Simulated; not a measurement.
Results of a calculation; reference values are marked as such.
Q: Code: a radial shooting solver on a logarithmic mesh with Libxc functionals. Model: scalar-relativistic Kohn-Sham, LDA (Slater exchange, Perdew-Wang correlation), spin-polarised, spherical densities, finite nucleus; open shells are filled with parallel spins first (spin-orbit coupling, left out, can overturn this in heavy ions); Fermi nuclear charge, rms radius of each element as measured or else 0.836 A^(1/3) + 0.57 fm. Response by self-consistent Sternheimer equations with the Hartree and adiabatic LDA kernel, the relativistic mass of each level held fixed and spin-orbit coupling left out. For heavy and open-shell atoms this level of theory can miss by tens of per cent. Rank I, Sm+, Sb+, Ca, Pd3+, No, Hf, Cm (NIST ground configurations) by static dipole polarisability, largest first.

A: Ca 146.5, Cm 127.2, No 101.3, Hf 94.82, Sm+ 75.16, I 34.12, Sb+ 24.65, Pd3+ 4.505 bohr^3.

Timing: 8 timed runs behind this needed 0.95 to 6.4 s of wall time each (median 2.7 s), on one thread (processor not recorded).
